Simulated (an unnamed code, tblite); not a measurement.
Removing an electron: trans-[Cr(NH3)2(CN)4]- (C₄H₆CrN₆⁻). The state is a quartet with charge -1. Geometry: PBE-D4/def2-SVP. The unnamed code, gas phase; energy differences of separate SCF runs; the oxidised species was run as a triplet alone.

```xyz
17

Cr   -0.0003   -0.0001    0.0002
N     0.8913   -1.7768   -0.6386
H     1.8211   -1.5739   -1.0246
H     0.3030   -2.2017   -1.3661
H     0.9783   -2.4236    0.1543
N    -0.8909    1.7773    0.6384
H    -0.9999    2.4148   -0.1592
H    -0.2904    2.2142    1.3485
H    -1.8106    1.5717    1.0467
C    -1.5043   -0.2450   -1.3825
N    -2.3571   -0.4072   -2.1845
C     1.5050    0.2425    1.3820
N     2.3604    0.4009    2.1819
C     1.1005    1.0530   -1.3830
N     1.7338    1.6558   -2.1781
C    -1.1023   -1.0512    1.3842
N    -1.7377   -1.6504    2.1805
```

The xTB rows come from tblite.

```
             level  −HOMO (eV)  vertical IE (eV)  −LUMO (eV)  HOMO–LUMO gap (eV)
          GFN1-xTB           –              8.91           –                   –
 PBE-D4/def2-TZVPD        2.24              4.90       -0.04                2.28
PBE0-D4/def2-TZVPD        4.40              5.76       -1.43                5.83
```

Q: Estimate the rows for GFN2-xTB, r2SCAN-D4/def2-TZVPD.

A: 
| level | −HOMO (eV) | vertical IE (eV) | −LUMO (eV) | HOMO–LUMO gap (eV) |
| --- | --- | --- | --- | --- |
| GFN2-xTB | – | 7.35 | – | – |
| r2SCAN-D4/def2-TZVPD | 2.82 | 5.27 | -0.43 | 3.25 |

Relaxing the oxidised species (PBE-D4/def2-SVP) changes its energy by -0.06 eV at PBE-D4/def2-TZVPD, so the adiabatic ionisation energy to this nearest minimum is 4.83 eV. At PBE0-D4/def2-TZVPD it is 5.70 eV.    HOMO and LUMO are the levels of the spin that leaves or enters (xTB has no such levels and no spin-polarisation term). Other spin states of the ions may lie lower, which would lower the ionisation energy or raise the affinity. Raw xTB energy differences between charge states are shifted by several eV; the methods need an empirical correction for them.

Wall-clock times with 17 atoms in the input: PBE-D4/def2-TZVPD single point in the unnamed code (3 runs), 25 to 31 s each on 4 threads; r2SCAN-D4/def2-TZVPD single point in the unnamed code (2 runs), 40 to 59 s each on 4 threads; PBE0-D4/def2-TZVPD single point in the unnamed code (2 runs), 71 s to 6.3 min each on 4 threads. They ran on Intel Xeon Platinum 8259CL. Each time covers all that its run computed. The hosts were shared, so the times are rough. The unnamed code was a development build.
